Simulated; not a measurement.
Reactions of `O[SiH2]C[SiH](O)F`.

Gas-phase electronic energies from the program, PBE0-D4/def2-TZVP geometries. CCSD(T)/CBS is the MP2 limit (def2-TZVPP, def2-QZVPP) plus CCSD(T) − MP2 in def2-TZVPP, frozen cores. This one scheme is used for every species. DFT in def2-TZVPP. def2 core potentials past Kr. For As, Ge, In, Sn outer-core shells are correlated without core-valence functions, which leaves a few kJ/mol of doubt a bond. Scalar relativity is left out up to krypton. Each species was taken in one conformer, which may not be the lowest.

```
                                                                                   reaction  ωB97M-V (eV)  PBE0-D4 (eV)  CCSD(T)/CBS(def2) (eV)
               `O[SiH2]C[SiH](O)F` + `CO[SiH](C)O` → `C[Si@H](O)O[Si@@H](O)F` + `CC[SiH2]O`         -1.61         -1.56                   -1.67
                               `O[SiH2]C[SiH](O)F` + arsine → `O[SiH2]C[AsH2]` + `O[SiH2]F`          0.66          0.65                    0.59
                        `O[SiH2]C[SiH](O)F` + `N[SiH2]F` → `O[SiH](F)N[SiH2]F` + `C[SiH2]O`         -0.45         -0.43                   -0.49
                     `O[SiH2]C[SiH](O)F` + `[NH2][ZnH]` → `O[SiH2][NH][ZnH]` + `C[SiH](O)F`         -0.66         -0.62                   -0.68
                    `O[SiH2]C[SiH](O)F` + `CO[SiH2]Cl` → `O[SiH2]O[SiH2]Cl` + `CC[SiH](O)F`         -1.47         -1.41                   -1.53
            `O[SiH2]C[SiH](O)F` + `[NH2][SnH2][Cl]` → `[NH2][SnH2][SiH2]O` + `O[SiH](F)CCl`          1.89          1.77                    1.87
                     `O[SiH2]C[SiH](O)F` + `CC(N)F` → `N[C@@H](F)[Si@@H](O)F` + `CC[SiH2]O`          0.85          0.84                    0.87
        `O[SiH2]C[SiH](O)F` + `[OH][In]([F])[SH]` → `O[SiH2]C[Si](O)(F)F` + `[OH][InH][SH]`         -1.13         -1.10                   -1.08
                            `O[SiH2]C[SiH](O)F` + `CB(C)N` → `CB(N)[SiH2]O` + `CC[SiH](O)F`          1.18          1.08                    1.13
`O[SiH2]C[SiH](O)F` + `C[N]([GeH3])[SiH2]O` → `CN([SiH2]O)[SiH](O)F` + `O[SiH2][CH2][GeH3]`         -0.32         -0.31                   -0.34
```

Largest T1 diagnostic: 0.016, for `[OH][In]([F])[SH]`.

Wall times of runs on species here (4 to 15 atoms): PBE0-D4/def2-TZVPP single point (29 runs), 0.35 to 13 s each on 2 to 4 threads, plus one NVIDIA H100 GPU for 7 of the runs; wB97M-V/def2-TZVPP single point (29 runs), 1.1 to 25 s each on 2 to 4 threads, plus one NVIDIA H100 GPU for 7 of the runs; PBE0-D4/def2-TZVP relaxation (29 runs), 1.4 s to 1.8 min each on 2 to 4 threads, plus one NVIDIA H100 GPU for 7 of the runs; PBE0-D4/def2-TZVP vibrational analysis (14 runs), 4.7 s to 4.9 min each on 2 to 4 threads. They ran on various AMD EPYC, Arm Neoverse and Intel Xeon processors (where recorded). Some hosts and some GPUs were shared with other jobs. The program was a development build.
